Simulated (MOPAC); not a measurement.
MOPAC input (PM7):

```
PM7 FORCE THERMO(298,298) PRECISE LET CHARGE=1 GEO-OK AUX(PRECISION=9) THREADS=1
GeI

Ge    0.00000000 1    0.00000000 1   -1.42420112 1
I    -0.00000000 1    0.00000000 1    0.82614489 1
```

From the last part of the output:

```
     I    2   2.195705   2.195700

          HEAT OF FORMATION =     190.014724 KCALS/MOLE

          ZERO POINT ENERGY       0.406 KCAL/MOL

           NORMAL COORDINATE ANALYSIS (Total motion = 1 Angstrom)

   Root No.       1

                 1 Sig

                 284.1

           1    0.6361
           2   -0.0000
           3   -0.0000
           4   -0.3639
           5    0.0000
           6    0.0000

           MASS-WEIGHTED COORDINATE ANALYSIS (NORMAL COORDINATES)

   Root No.       1

                 1 Sig

                 284.1

           1    0.7976
           2   -0.0000
           3   -0.0000
           4   -0.6032
           5    0.0000
           6    0.0000

          DESCRIPTION OF VIBRATIONS

 VIBRATION          1    1Sig        ATOM PAIR     ENERGY CONTRIBUTION    RADIAL
 FREQUENCY           284.09         Ge1 -- I 2        +100.0% (100.0%)    100.0%
 TRANSITION DIPOLE   6.6357
 TRAVEL (Ang.)       0.0717
 REDUCED MASS       46.1767
 EFFECTIVE MASS     90.6090
 FORCE CONSTANT      2.1957

      SYMMETRY NUMBER FOR POINT-GROUP C*v =  1

          SYSTEM IS A GROUND STATE

 GeI

          MOLECULE IS LINEAR

          THERE ARE  1 GENUINE VIBRATIONS IN THIS SYSTEM
          THIS THERMODYNAMICS CALCULATION IS LIMITED TO
          MOLECULES WHICH HAVE NO INTERNAL ROTATIONS

                    CALCULATED THERMODYNAMIC PROPERTIES
                                          *
   TEMP. (K)   PARTITION FUNCTION   H.O.F.    ENTHALPY  HEAT CAPACITY ENTROPY
                                   KCAL/MOL   CAL/MOLE    CAL/K/MOL  CAL/K/MOL

 298.00  VIB.     0.1340D+01                   276.1181     1.7029     1.5081
         ROT.     0.2873D+04                   592.1869     1.9872    17.8116
         INT.     0.3850D+04                   868.3049     3.6901    19.3197
         TRA.     0.2724D+28                  1480.4672     4.9680    41.7744
         TOT.                      190.015    2348.7721     8.6581    61.0940

   *: NOTE: HEATS OF FORMATION ARE RELATIVE TO THE
            ELEMENTS IN THEIR STANDARD STATE AT 298K
              (=  Standard Enthalpy of Formation).

            Hvib:  Zero-point energy is not included.
                   frequencies of less than zero cm-1 are not included.
            Hrot = (3/2)RT
            Htra = (3/2)RT + pV = (5/2)RT

            Heat capacity is Cp, not Cv

          For more information, see: HTTP://OpenMOPAC.net/Manual/thermochemistry.html

           FORCE CONSTANT IN CARTESIAN COORDINATES (Millidynes/A)

    ATOM   CHEMICAL       X               Y               Z
   NUMBER   SYMBOL  FORCE CONSTANT  FORCE CONSTANT  FORCE CONSTANT

      1      Ge        2.195704        0.000337        0.000337
      2       I        2.195705        0.000337        0.000337

 **********************
 *                    *
 * JOB ENDED NORMALLY *
 *                    *
 **********************

 == MOPAC DONE ==
```

The dipole moment of an ion depends on the origin.
